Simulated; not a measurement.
Results of a calculation; reference values are marked as such.
All-electron atom: Sg3+ in [Hg] 5f14 6p4 6d3 6f2 (not the ground configuration).

Level of theory: Dirac Kohn-Sham, BLYP, spin-unpolarised, spherical densities, finite nucleus; open shells fill j = l - 1/2 first; Fermi nuclear charge, rms radius 5.97 fm (estimated from 0.836 A^(1/3) + 0.57 fm) (a radial shooting solver on a logarithmic mesh with Libxc functionals).

Energy parts (hartree):
total: -40741.3041
kinetic: 54955.1398
electron-nucleus: -109714.4731
Hartree: 14646.8777
exchange-correlation: -628.8486

Orbitals (lengths in bohr, moments of r in powers of bohr):
orbital,occ.,eigenvalue (hartree),<r^4>,<r>
1s1/2,2,-6069.946,8.827e-08,0.01088
2s1/2,2,-1202.330,0.00001101,0.04470
2p1/2,2,-1168.178,5.921e-06,0.03522
2p3/2,4,-875.1894,0.00001509,0.04757
3s1/2,2,-317.9206,0.0003930,0.1176
3p1/2,2,-301.5671,0.0003216,0.1092
3p3/2,4,-231.6304,0.0006320,0.1313
3d3/2,4,-205.9712,0.0003852,0.1122
3d5/2,6,-193.2208,0.0004604,0.1184
4s1/2,2,-88.77742,0.007494,0.2528
4p1/2,2,-80.95043,0.007322,0.2488
4p3/2,4,-61.47785,0.01318,0.2898
4d3/2,4,-49.21538,0.01279,0.2820
4d5/2,6,-45.89636,0.01483,0.2933
4f5/2,6,-29.74934,0.01285,0.2738
4f7/2,8,-28.79699,0.01377,0.2791
5s1/2,2,-22.67671,0.1149,0.5066
5p1/2,2,-19.30380,0.1287,0.5179
5p3/2,4,-13.99025,0.2341,0.6017
5d3/2,4,-9.06607,0.3336,0.6466
5d5/2,6,-8.29366,0.3932,0.6735
5f5/2,6,-2.68029,1.229,0.8410
5f7/2,8,-2.54165,1.370,0.8624
6s1/2,2,-4.81310,2.323,1.073
6p1/2,2,-3.70082,3.281,1.162
6p3/2,2,-2.71945,6.676,1.387
6d3/2,3,-1.44684,19.61,1.779
6d5/2,0,-1.36004,23.56,1.864
6f5/2,2,-0.49795,328.1,3.574
6f7/2,0,-0.49298,344.4,3.624
7s1/2,0,-1.32463,57.23,2.402
7p1/2,0,-1.03829,95.62,2.721
7p3/2,0,-0.86374,172.5,3.165
7d3/2,0,-0.54631,544.5,4.205
7d5/2,0,-0.52870,613.7,4.336
7f5/2,0,-0.27031,4657,7.112
7f7/2,0,-0.26814,4820,7.177

The highest occupied level is 6f5/2 at -13.550 eV. The configuration is held as typed, so some empty levels lie below it. The electron density at the nucleus is 2.053e+07 e/bohr^3. The density falls to 0.001 e/bohr^3 at r = 4.87 bohr.

Cost: the run behind this needed 0.22 s of wall time on one thread (processor not recorded).
